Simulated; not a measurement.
Total energies of W(CH)Me3 (C4H10W) from the program at PBE0-D4/def2-TZVP, gas phase (1 Eh = 27.2114 eV = 2625.5 kJ/mol). The reference geometry is relaxed at PBE-D4/def2-SVP.

```
           state                    geometry  energy (Eh)
charge 0 singlet                   reference   -225.33072
charge 1 doublet                   reference   -225.02225
charge 1 doublet  relaxed at PBE-D4/def2-SVP   -225.03122
```

In the def2 sets W takes a core potential; there is no spin–orbit coupling.

(1) Work out the vertical ionisation energy to the doublet.

(2) How much does the charge 1 doublet relax, and what is the adiabatic ionisation energy?

(1) E(charge 1 doublet) − E(charge 0 singlet) = -225.02225 − (-225.33072) = 0.30847 Eh = 8.39 eV. For comparison, −ε of the highest occupied level is 6.58 eV at this level, 1.81 eV less.

(2) Relaxation: -225.02225 − (-225.03122) = 0.00897 Eh = 0.24 eV. Adiabatic ionisation energy: 0.29950 Eh = 8.15 eV, without zero-point energy. 

The restricted singlet is unstable towards broken spin symmetry in Hartree–Fock (as tested in another run); at PBE0-D4/def2-TZVP this wasn't settled.

Time and hardware: 3 timed runs behind this (PBE0-D4/def2-TZVP single point; inputs of 15 atoms) took 4.8 to 23 s of wall time each, on 4 threads of Arm Neoverse V2. Launch command: `dft run in.yaml --threads 4 --pin off --events-out ev --progress --plain --max-ram 4787MiB`. The hosts were shared with other jobs. The program was a development build.
